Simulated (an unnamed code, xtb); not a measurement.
One start relaxed at several levels (xtb for GFN2-xTB, else the unnamed code in def2-TZVP; correlated levels with the program's default frozen cores; the unnamed code runs restricted): GeBr2 (intended: SMILES [Br][Ge][Br]), every atom displaced at random, sigma 0.10 A.

```xyz
3

Ge     0.3530     0.8657     0.5788
Br     1.1265     0.2410    -1.5088
Br    -1.4796    -1.1066     0.9300
```
Charge 0, spin multiplicity 1.

MP2 started from a stationary point reached with PBE0/def2-TZVP. Bonds are judged by distance (1.2 times the sum of covalent radii, 1.32 for bridging hydrogen, 1.5 where pieces are held stiffly; atoms across a flat four-ring of two O, N, S or halogen bridges, and doubly bridged s-block atoms, are not joined).

| level | first stationary point | lowering from it (kcal/mol) | final structure | point group | Br–Ge bonds (Å) | lowest mode (cm⁻¹) | rough cost (core-s, shared machine) |
|---|---|---|---|---|---|---|---|
| GFN2-xTB | minimum | 0.0 | same bonds | C2v | 2.363 | 94 | - |
| PBE | minimum | 0.0 | same bonds | C2v | 2.368 | 94 | 30 |
| PBE0 | minimum | 0.0 | same bonds | C2v | 2.342 | 102 | 60 |
| MP2 | minimum | 0.0 | same bonds | C2v | 2.322 | 107 | 100 (from a pre-relaxed start) |
